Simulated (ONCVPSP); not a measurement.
## plutonium, ONCV: configuration errors across variants

```
Element                 : Pu (Z = 94)
Generator               : ONCVPSP 4.0.1
Type                    : optimised norm-conserving Vanderbilt (ONCV)
Functional              : PBEsol
Relativity              : fully relativistic
Frozen core             : [Xe] 4f14 5d10
Valence charge          : 16
Reference configuration : 5f6 6s2 6p6 7s0.5 (charge +1.5)
Partial waves           : 6s+7s: rc 2.60 bohr, ncon 4, nbas 7, qcut 3.8 1/bohr, 2 projectors; 6p: rc 1.75 bohr, ncon 3, nbas 8, qcut 5 1/bohr, 2 projectors, debl 0.9 Ha; d scattering state at 0.31 Ha: rc 2.40 bohr, ncon 3, nbas 8, qcut 4.4 1/bohr, 2 projectors, debl 3.7 Ha; 5f: rc 1.90 bohr, ncon 3, nbas 8, qcut 9.9 1/bohr, 2 projectors, debl 3.2 Ha
Local potential         : polynomial inside 1.20 bohr (lpopt 3, dvloc0 2 Ha)
Core correction         : polynomial model core, fcfact 0.45
```

Open shells are filled in proportion to 2j + 1.

In the p channel the program set the typed energies aside and used -1.092, 0.250 Ha (j = l + 1/2; the other j can differ). In the d channel the program set the typed energies aside and used 0.050, 3.750 Ha (j = l + 1/2; the other j can differ).

All-electron excitation energies from the reference (eV): (1) 5f6 6s2 6p6 7s2 -11.524; (2) 5f6 6s2 6p6 7s1 -5.143; (3) 5f6 6s2 6p6 7s0 6.521; (4) 5f7 6s2 6p6 7s0 -3.001.

A true bound ghost makes a file unfit for plane-wave use even where its test errors are small: the radial tests pick states by their node count and pass the ghost by.

Errors AE − PS in meV (a dash: test not solved or not reliable):

| change | (1) | (2) | (3) | (4) | bound ghosts | GHOST(+) flags above zero |
| --- | --- | --- | --- | --- | --- | --- |
| base | -2.3 | -0.1 | -0.1 | +9.2 | s | p3/2, d5/2, p1/2, d3/2 |
| f: rc 1.68 | -2.3 | 0.0 | -0.1 | +4.9 | s | p3/2, d5/2, p1/2, d3/2 |
| f: rc 1.88 | -2.3 | -0.1 | -0.1 | +8.8 | s | p3/2, d5/2, p1/2, d3/2 |
| f: rc 2.12 | -2.2 | -0.1 | -0.1 | +15 | s | p3/2, d5/2, p1/2, d3/2 |
| f: rc 2.46 | -2.0 | -0.1 | -0.2 | +30 | s | p3/2, d5/2, p1/2, d3/2 |
| f: rc 2.72 | -1.6 | 0.0 | -0.2 | +50 | s | p3/2, d5/2, p1/2, d3/2 |

(1) Give the same row for: f: rc 1.34.

Results:

(1) -2.2, 0.0, -0.1, +1.7; bound ghosts: s; GHOST(+) flags above zero: p3/2, d5/2, p1/2, d3/2.

Cost: 7 timed runs behind this needed 8.5 to 8.6 s of wall time each (median 8.6 s), on one thread (processor not recorded).
